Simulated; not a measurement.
Results of a calculation; reference values are marked as such.
Ionisation of Db+, [Rn] 5f14 6d2 7s2, to Db2+, [Rn] 5f14 6d2 7s1, under several functionals. Dirac Kohn-Sham, spin-unpolarised, spherical densities, point nucleus; open shells are shared between the two j in proportion to 2j + 1; a radial shooting solver on a logarithmic mesh with Libxc functionals.

functional,E(Db+) (hartree),Exc (hartree),IE (eV),-e(HOMO) (eV),<r> HOMO (bohr),IE error (eV)
"LDA (Slater exchange, Perdew-Zunger correlation)",-39773.3766,-598.7030,17.335,10.390,2.354,+3.335
OLYP,-39804.6542,-630.4593,16.657,9.891,2.354,+2.657
PBE,-39792.7486,-618.2441,17.016,10.101,2.365,+3.016
AM05,-39774.6393,-599.9807,17.009,10.119,2.355,+3.009
"LDA (Slater exchange, Perdew-Wang correlation)",-39773.3595,-598.6855,17.328,10.387,2.354,+3.328
XLYP,-39796.1501,-621.6617,17.001,10.013,2.375,+3.001
HCTH/407,-39811.1244,-637.1408,17.018,10.247,2.348,+3.018
SOGGA,-39782.6982,-608.1056,16.944,10.056,2.359,+2.944
RPBE,-39793.8450,-619.3519,16.887,10.015,2.368,+2.887
revPBE,-39793.5555,-619.0601,16.914,10.028,2.366,+2.914

NIST Atomic Spectra Database: 14 eV (theoretical). Closest: OLYP. The Delta-SCF values span 0.68 eV, the total energies 37.76 hartree. The highest occupied level is 6d5/2. Spin polarisation and multiplet splitting are left out, so open shells lie too high by an amount that depends on their filling. Sharing an open shell by 2j + 1 raises it above the true ground level by a part of the spin-orbit splitting, which enters the differences from NIST.

Beside tabulated values, note that spin-unpolarised runs miss the spin-polarisation part of the exchange energy of open shells.

Cost: 20 timed runs behind this needed 0.25 to 0.29 s of wall time each (median 0.26 s), on one thread (processor not recorded).
